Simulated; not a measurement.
Reactions of CH8ClNSi2 (`N[SiH]([SiH3])CCl`).

Calculated with an electronic-structure code (gas phase, PBE0-D4/def2-TZVP geometries, no zero-point term in ΔE). CCSD(T)/CBS adds triple-zeta CCSD(T) − MP2 to the extrapolated MP2 energy (def2 sets, frozen cores). This one scheme is used for every species, atoms too. Functionals use def2-TZVPP. Open shells (•) are unrestricted, without spin–orbit coupling. Spin–orbit coupling would lower the free atoms: a little for C, Cl, Si. Bonds to Br, Se are less sure, by a few kJ/mol each and by 10 to 20 or more in all where they break to atoms, as the def2 sets lack core-valence functions. Scalar relativity is left out up to krypton. One conformer a species, not always the lowest.

| reaction | r2SCAN-D4 (eV) | CCSD(T)/CBS(def2) (eV) |
| --- | --- | --- |
| `N[SiH]([SiH3])CCl` + `N=C1C[SiH2]1` → `[SiH3]/N=C1\C[SiH2]1` + `N[SiH2]CCl` | -0.37 | -0.40 |
| `N[SiH]([SiH3])CCl` + H₂ → `[SiH3][SiH2]CCl` + NH₃ | 0.30 | 0.29 |
| `N[SiH]([SiH3])CCl` + `NC=O` → `N[SiH](N)[SiH3]` + `O=CCCl` | 0.06 | -0.08 |
| `N[SiH]([SiH3])CCl` + H–F → `N[SiH](F)CCl` + SiH₄ | -1.67 | -1.64 |
| `N[SiH]([SiH3])CCl` + HBr → `N[SiH]([SiH3])Br` + `CCl` | -1.22 | -1.19 |
| `N[SiH]([SiH3])CCl` + H₂Se → `N[SiH]([SiH3])[SeH]` + `CCl` | -0.77 | -0.76 |
| `N[SiH]([SiH3])CCl` → `N[SiH2]C[SiH2]Cl` | -1.86 | -1.88 |
| `N[SiH]([SiH3])CCl` → C• + Cl• + 8 H• + N• + 2 Si• | 43.70 | 43.82 |
| `N[SiH]([SiH3])CCl` + `C#[C][AlH][OH]` → `O[SiH]([SiH3])CCl` + `C#[C][AlH][NH2]` | -0.03 | 0.00 |
| `N[SiH]([SiH3])CCl` + `C[O][Al]([OH])[OH]` → `C[O][Al]([OH])[O][SiH3]` + `N[SiH2]CCl` | -1.11 | -1.16 |

Largest T1 diagnostic: 0.016, for `NC=O`.

Wall times of runs on species here (2 to 13 atoms): PBE0-D4/def2-TZVPP single point (24 runs), 0.05 to 6 s each on 2 to 4 threads, plus one NVIDIA H100 GPU for one of the runs; PBE0-D4/def2-TZVP vibrational analysis (18 runs), 0.15 s to 3.9 min each on 2 to 4 threads, plus one NVIDIA H100 GPU for one of the runs. They ran on various AMD EPYC, Arm Neoverse and Intel Xeon processors (where recorded). Some hosts and some GPUs were shared, so the times are rough. The program was a development build.
